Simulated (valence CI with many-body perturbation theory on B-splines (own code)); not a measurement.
**Forbidden lines of Og15+**

Method: configuration interaction combined with many-body perturbation theory (CI+MBPT): three valence electrons over a frozen Dirac-Fock core [Rn] 5f14, a basis of 7 s, 7 p, 8 d, 6 f, 4 g, 1 h functions for each j, with the one-electron correlation potential Σ1 (screened to all orders), the two-electron term Σ2, the three-electron term Σ3, Breit, model QED; selected single and double excitations, second order for the rest, scaled by the run's own slope (own B-spline code, finite nucleus).

No measured levels were compared; by estimate terms of the open shell hold to 2 to 4 % of their energy, and close levels can change places. Excitations out of the core, of the other parity, are not computed and may begin above about 51.8 eV (a cautious bound); beyond it only levels of the ground parity were kept, without lifetimes. The start configuration was taken from a lighter ion of the sequence.

Lines 1 to 50 of 119 in falling wavelength, among levels below 418200 cm⁻¹, chosen from the decays that carry over 1 % of a level's rate. Wavelengths and rates use the calculated energies, so an error of 3000 cm⁻¹ moves a line at 789.7 nm by 24 % and its rate by three times that or more. Electric multipoles are in the length gauge, E1 and E2 with the static RPA response of the core. Weak lines are less certain than strong ones. Lines between different terms over intervals too small for the method are left out, as are lines whose strength nearly cancels. Branching is blank where the lifetime is uncertain.

Levels are named by their leading jj configuration (3d3/2^4 stands for four electrons in 3d with j = 3/2), which in mixed levels can hold well under half, so a name can repeat and another be missing. Letters in brackets count levels of one name in rising energy.

```csv
λ vac (nm),Upper,Lower,Type,A (s⁻¹),Branch %
789.7,(6d3/2^2 6d5/2) J=7/2,(6d3/2^2 6d5/2) J=5/2 [a],M1,2.59e+01,54.3
746.0,(6d3/2^2 6d5/2) J=9/2,(6d3/2^2 6d5/2) J=5/2 [a],E2,3.82e-05,
371.1,(6d3/2 6d5/2^2) J=7/2 [b],(6d3/2 6d5/2^2) J=7/2 [a],M1,4.45e+01,1.1
365.9,(6d3/2^2 6d5/2) J=5/2 [b],(6d3/2^2 6d5/2) J=7/2,M1,2.10e+01,2.4
299.2,(6d3/2^2 6d5/2) J=5/2 [b],(6d3/2^2 6d5/2) J=3/2,M1,1.11e+02,12.5
272.6,(6d3/2 6d5/2^2) J=3/2 [b],(6d3/2 6d5/2^2) J=1/2,M1,9.78e+01,1.2
257.1,(6d3/2 6d5/2^2) J=3/2 [b],(6d3/2 6d5/2^2) J=3/2 [a],M1,1.47e+02,1.7
250.0,(6d3/2^2 6d5/2) J=5/2 [b],(6d3/2^2 6d5/2) J=5/2 [a],M1,3.31e+01,3.7
211.6,(6d5/2^3) J=3/2,(6d3/2 6d5/2^2) J=3/2 [b],M1,3.50e+02,2.2
210.1,(6d3/2 6d5/2^2) J=3/2 [a],(6d3/2^2 6d5/2) J=5/2 [b],M1,2.64e+02,1.7
189.1,(6d3/2 6d5/2^2) J=5/2 [a],(6d3/2^2 6d5/2) J=5/2 [b],M1,1.57e+03,19.6
165.3,(6d5/2^3) J=5/2,(6d3/2 6d5/2^2) J=3/2 [b],M1,9.20e+02,4.5
159.3,(6d3/2 6d5/2^2) J=5/2 [b],(6d3/2^2 6d5/2) J=5/2 [b],M1,1.88e+03,38.6
156.4,(6d3/2 6d5/2^2) J=7/2 [b],(6d3/2^2 6d5/2) J=5/2 [b],M1,5.25e+02,13.1
155.4,(6d3/2 6d5/2^2) J=7/2 [a],(6d3/2^2 6d5/2) J=7/2,M1,2.35e+03,18.3
154.3,(6d5/2^3) J=9/2,(6d3/2 6d5/2^2) J=11/2,M1,5.11e+02,3.3
152.1,(6d3/2^2 6d5/2) J=5/2 [a],(6d3/2^3) J=3/2,M1,6.85e+03,100.0
149.7,(6d3/2 6d5/2 7s) J=7/2 [a],(6d3/2^2 7s) J=5/2,M1,6.49e+03,3.0
143.7,(6d3/2 6d5/2^2) J=9/2,(6d3/2^2 6d5/2) J=9/2,M1,4.62e+03,62.2
142.2,(6d3/2 6d5/2^2) J=9/2,(6d3/2^2 6d5/2) J=7/2,M1,2.77e+03,37.3
140.9,(6d5/2^3) J=3/2,(6d3/2 6d5/2^2) J=5/2 [b],M1,6.33e+02,4.0
138.3,(6d3/2^2 6d5/2) J=3/2,(6d3/2^3) J=3/2,M1,5.39e+03,99.6
133.6,(6d3/2 6d5/2^2) J=3/2 [a],(6d3/2^2 6d5/2) J=1/2,M1,1.58e+03,10.4
130.7,(6d5/2^3) J=9/2,(6d3/2 6d5/2^2) J=9/2,M1,6.05e+03,39.2
129.9,(6d3/2 6d5/2^2) J=7/2 [a],(6d3/2^2 6d5/2) J=5/2 [a],M1,1.04e+04,81.4
129.7,(6d3/2 6d5/2^2) J=1/2,(6d3/2^2 6d5/2) J=1/2,M1,9.04e+03,92.4
127.5,(6d3/2^2 6d5/2) J=7/2,(6d3/2^3) J=3/2,E2,2.18e+01,45.7
127.5,(6d3/2^2 6d5/2) J=1/2,(6d3/2^3) J=3/2,M1,2.01e+03,95.4
127.5,(6d3/2^2 6d5/2) J=1/2,(6d3/2^3) J=3/2,E2,9.27e+01,4.4
126.1,(6d3/2 6d5/2 7s) J=5/2 [a],(6d3/2^2 7s) J=3/2,M1,6.37e+03,3.0
124.7,(6d3/2 6d5/2^2) J=5/2 [a],(6d3/2^2 6d5/2) J=7/2,M1,2.67e+02,3.3
123.7,(6d5/2^3) J=3/2,(6d3/2 6d5/2^2) J=5/2 [a],M1,4.94e+03,30.9
123.4,(6d3/2 6d5/2^2) J=3/2 [a],(6d3/2^2 6d5/2) J=3/2,M1,9.17e+03,60.4
122.9,(6d3/2 6d5/2^2) J=11/2,(6d3/2^2 6d5/2) J=9/2,M1,3.05e+03,99.0
121.2,(6d5/2^3) J=9/2,(6d3/2 6d5/2^2) J=7/2 [a],M1,8.68e+03,56.2
120.5,(6d5/2^3) J=5/2,(6d3/2 6d5/2^2) J=7/2 [b],M1,1.88e+03,9.2
120.2,(6d3/2 6d5/2^2) J=1/2,(6d3/2^2 6d5/2) J=3/2,M1,5.68e+02,5.8
119.6,(6d3/2 6d5/2 7s) J=5/2 [b],(6d3/2^2 7s) J=5/2,M1,3.66e+03,1.2
119.1,(6d5/2^3) J=3/2,(6d3/2 6d5/2^2) J=1/2,M1,3.84e+03,24.0
118.8,(6d5/2^3) J=5/2,(6d3/2 6d5/2^2) J=5/2 [b],M1,2.77e+03,13.6
116.1,(6d5/2^3) J=3/2,(6d3/2 6d5/2^2) J=3/2 [a],M1,5.88e+03,36.7
115.9,(6d3/2 6d5/2^2) J=5/2 [a],(6d3/2^2 6d5/2) J=3/2,M1,5.27e+03,65.8
115.6,(6d3/2 6d5/2^2) J=3/2 [b],(6d3/2^2 6d5/2) J=5/2 [b],M1,4.90e+03,57.7
114.2,(6d3/2 6d5/2^2) J=3/2 [a],(6d3/2^2 6d5/2) J=5/2 [a],M1,4.03e+03,26.5
111.0,(6d3/2 6d5/2^2) J=5/2 [b],(6d3/2^2 6d5/2) J=7/2,M1,2.46e+03,50.6
110.4,(6d3/2 6d5/2^2) J=7/2 [b],(6d3/2^2 6d5/2) J=9/2,M1,1.35e+03,33.9
110.4,(6d3/2 6d5/2^2) J=7/2 [b],(6d3/2^2 6d5/2) J=9/2,E2,7.68e+01,1.9
109.6,(6d3/2 6d5/2^2) J=7/2 [b],(6d3/2^2 6d5/2) J=7/2,M1,1.63e+03,40.8
107.7,(6d3/2 6d5/2^2) J=5/2 [a],(6d3/2^2 6d5/2) J=5/2 [a],M1,7.77e+02,9.7
106.3,(6d5/2^3) J=5/2,(6d3/2 6d5/2^2) J=5/2 [a],M1,5.43e+03,26.6
```

Run time: the run behind this needed 3.6 min on one thread of Arm Neoverse N1. The host was shared with other jobs, which can slow a run.
